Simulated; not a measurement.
A set of 12 reactions (redistribution), with CCSD(T)/CBS values in kJ/mol:

```
                                                                               reaction     ΔE
                    `Cl[SiH2][SeH]` + `O[P](O)[GeH3]` → `OP(O)[SeH]` + `Cl[SiH2][GeH3]`   20.0
          `C#C[SiH](Cl)Cl` + `[CH3][Al]([F])[F]` → `C#C[SiH](C)Cl` + `[F][Al]([F])[Cl]`  -56.3
    `N#C[Si](F)(F)Cl` + `C[SiH](C)S[SiH2]Cl` → `F[Si](F)(Cl)S[SiH2]Cl` + `C[SiH](C)C#N`  -12.5
             `N[SiH2]N[SiH2]Cl` + `[F][AlH][PH2]` → `P[SiH2]Cl` + `N[SiH2][NH][AlH][F]`   -2.7
                                            `NB(O)CF` + `F[Si]S` → `OB(F)CF` + `N[Si]S`   10.6
                          `[CH3][Zn][Te]C` + `CN(C)BF` → `C[Te]BF` + `[CH3][Zn][N](C)C`  199.7
                            `F[SiH]([SiH3])S` + `O=CBCl` → `O=C[SiH](F)[SiH3]` + `SBCl`   -7.4
  `C#C[SiH](Cl)Cl` + `O[Si](O)(Cl)[SiH2]Cl` → `C#C[Si](Cl)(Cl)Cl` + `O[SiH](O)[SiH2]Cl`   26.7
                            `OCNBF` + `C[SiH2][SiH](C)F` → `CBNCO` + `C[SiH2][SiH](F)F`  -23.4
                        `CBO[SiH2]F` + `CC[SiH](Cl)Cl` → `F[SiH2][SiH](Cl)Cl` + `CBOCC`  203.3
                                        GeH₄ + `BN[SiH](C)C` → `C[SiH](C)[GeH3]` + `BN`   33.2
`[F][SbH][AlH2]` + `[SiH3]C1(Cl)C[SiH2]1` → `[AlH2][C]1(Cl)C[SiH2]1` + `[F][SbH][SiH3]`    9.4
```

Program: an electronic-structure code. Geometries: PBE0-D4/def2-TZVP. ΔE: electronic, gas phase. CCSD(T)/CBS is the MP2 limit (def2-TZVPP, def2-QZVPP) plus CCSD(T) − MP2 in def2-TZVPP, frozen cores. This one scheme is used for every species. Functionals use def2-TZVPP. B3LYP here is the variant with VWN-RPA as its local correlation; programs differ in this. Elements past krypton have def2 core potentials. For Ge, Sb, Se, Te outer-core shells are correlated without core-valence functions, which leaves a few kJ/mol of doubt a bond. Scalar relativity is left out up to krypton. Each species was taken in one conformer, which may not be the lowest. Close contacts that the SMILES don't draw, and that count in the energies: Cl···Al 2.46 Å in `[AlH2][C]1(Cl)C[SiH2]1`.

Question: Give the mean, mean absolute and largest difference (level minus CCSD(T)/CBS, kJ/mol) for: PBE-D4, r2SCAN-D4, PBE0-D4, B3LYP-D4, ωB97X-V, B2PLYP, r2SCAN, PBE0, B3LYP, HF/def2-TZVPP, SCS-MP2/def2-TZVPP, HF/def2-QZVPP, HF/CBS(def2), CCSD/CBS(def2). (Best estimate.)

Answer: The calculation gave: 
```csv
level,mean,mean absolute,largest
PBE-D4,-5.9,8.6,-31.4
r2SCAN-D4,-3.6,4.7,-11.4
PBE0-D4,-2.7,5.0,-18.9
B3LYP-D4,-1.2,3.4,-11.7
ωB97X-V,-0.7,2.1,-10.0
B2PLYP,-0.8,1.9,-3.2
r2SCAN,-3.8,4.9,-11.8
PBE0,-3.2,5.4,-20.0
B3LYP,-2.1,4.5,-14.0
HF/def2-TZVPP,5.3,8.9,33.1
SCS-MP2/def2-TZVPP,0.7,3.1,7.7
HF/def2-QZVPP,5.3,8.8,31.5
HF/CBS(def2),5.3,8.8,31.2
CCSD/CBS(def2),1.1,1.6,6.0
```

The largest T1 diagnostic in the set is 0.016, for `O=CBCl` (customary mark 0.02).

CCSD(T)/CBS is a level of theory with its own doubt, and the functionals carry their triple-zeta basis error, so these figures describe this set and don't rank the functionals.

Wall times of runs on species here (4 to 15 atoms): PBE-D4/def2-TZVPP single point (47 runs), 0.7 to 11 s each on 2 to 4 threads, plus one NVIDIA H100 GPU for 4 of the runs; r2SCAN-D4/def2-TZVPP single point (47 runs), 1.1 to 16 s each on 2 to 4 threads, plus one NVIDIA H100 GPU for 4 of the runs; wB97X-V/def2-TZVPP single point (47 runs), 1.8 to 36 s each on 2 to 4 threads, plus one NVIDIA H100 GPU for 4 of the runs; MP2/def2-QZVPP single point (39 runs), 3 to 46 s each on 2 to 4 threads, plus one NVIDIA H100 GPU for 6 of the runs; CCSD(T)/def2-QZVPP single point (6 runs), 2.4 s to 5.5 min each on 2 to 4 threads, plus one NVIDIA H100 GPU for one of the runs; PBE0-D4/def2-TZVP vibrational analysis (32 runs), 9 s to 5 min each on 2 to 4 threads, plus one NVIDIA H100 GPU for one of the runs. They ran on various AMD EPYC, Arm Neoverse and Intel Xeon processors (where recorded). Some hosts and some GPUs were shared, and the program was a development build.
